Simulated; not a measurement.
Reactions of CH$_{5}$GeNS (`[NH2][GeH]1[CH2][S]1`).

Isolated molecules relaxed with PBE0-D4/def2-TZVP; ΔE leaves out vibrations. CCSD(T)/CBS adds triple-zeta CCSD(T) − MP2 to the extrapolated MP2 energy (def2 sets, frozen cores). This one scheme is used for every species, atoms too. Functionals use def2-TZVPP. No spin–orbit coupling; open shells (•) take unrestricted orbitals. Spin–orbit coupling would lower the free atoms: a little for C, S; clearly for Ge. Bonds to Ga, Ge are less sure, by a few kJ/mol each and by 10 to 20 or more in all where they break to atoms, as the def2 sets lack core-valence functions. Scalar relativity is left out up to krypton. One conformer a species, not always the lowest.

```json
{"reaction": "`[NH2][GeH]1[CH2][S]1` → `C[S][Ge][NH2]`", "CCSD(T)/CBS(def2) (kJ/mol)": "-95"}
{"reaction": "`[NH2][GeH]1[CH2][S]1` → `N=[CH][GeH2][SH]`", "CCSD(T)/CBS(def2) (kJ/mol)": "51"}
{"reaction": "`[NH2][GeH]1[CH2][S]1` + SiH₄ → `[SiH3][GeH]1[CH2][S]1` + NH₃", "CCSD(T)/CBS(def2) (kJ/mol)": "-23"}
{"reaction": "`[NH2][GeH]1[CH2][S]1` → `[SH][GeH]1[CH2][NH]1`", "CCSD(T)/CBS(def2) (kJ/mol)": "93"}
{"reaction": "`[NH2][GeH]1[CH2][S]1` + `[SiH3][Ga]([Cl])[Cl]` → `[SiH3][GeH]1[CH2][S]1` + `[NH2][Ga]([Cl])[Cl]`", "CCSD(T)/CBS(def2) (kJ/mol)": "-36"}
{"reaction": "`[NH2][GeH]1[CH2][S]1` → `[NH2][GeH2][CH]=S`", "CCSD(T)/CBS(def2) (kJ/mol)": "?"}
{"reaction": "`[NH2][GeH]1[CH2][S]1` + H₂ → `[CH2]1[S][GeH2]1` + NH₃", "CCSD(T)/CBS(def2) (kJ/mol)": "?"}
{"reaction": "`[NH2][GeH]1[CH2][S]1` + `[Cl][GeH3]` → `[CH2]1[S][GeH2]1` + `[NH2][GeH2][Cl]`", "CCSD(T)/CBS(def2) (kJ/mol)": "-11"}
{"reaction": "`[NH2][GeH]1[CH2][S]1` → `N=[C](S)[GeH3]`", "CCSD(T)/CBS(def2) (kJ/mol)": "?"}
{"reaction": "`[NH2][GeH]1[CH2][S]1` → C• + Ge• + 5 H• + N• + S•", "CCSD(T)/CBS(def2) (kJ/mol)": "2976"}
```

Question: Fill in the missing values. (Estimate.)

Answer: the program gave: `[NH2][GeH]1[CH2][S]1` → `[NH2][GeH2][CH]=S`: +82.4 kJ/mol; `[NH2][GeH]1[CH2][S]1` + H₂ → `[CH2]1[S][GeH2]1` + NH₃: -12.8 kJ/mol; `[NH2][GeH]1[CH2][S]1` → `N=[C](S)[GeH3]`: +113.4 kJ/mol.

Largest T1 diagnostic: 0.014, for `[NH2][GeH2][CH]=S`.

Wall-clock times of runs on species here (2 to 10 atoms): PBE0-D4/def2-TZVPP single point (15 runs), 0.05 to 5 s each on 2 to 4 threads; PBE0-D4/def2-TZVP relaxation (15 runs), 0.15 to 73 s each on 2 to 4 threads, plus one NVIDIA H100 GPU for 2 of the runs; PBE0-D4/def2-TZVP vibrational analysis (8 runs), 0.15 to 77 s each on 2 to 4 threads, plus one NVIDIA H100 GPU for one of the runs; CCSD(T)/def2-TZVPP single point (15 runs), 0.1 s to 2.2 min each on 2 to 4 threads, plus one NVIDIA H100 GPU for 2 of the runs. They ran on various AMD EPYC and Arm Neoverse processors (where recorded). Some hosts and some GPUs were shared, and the program was a development build.
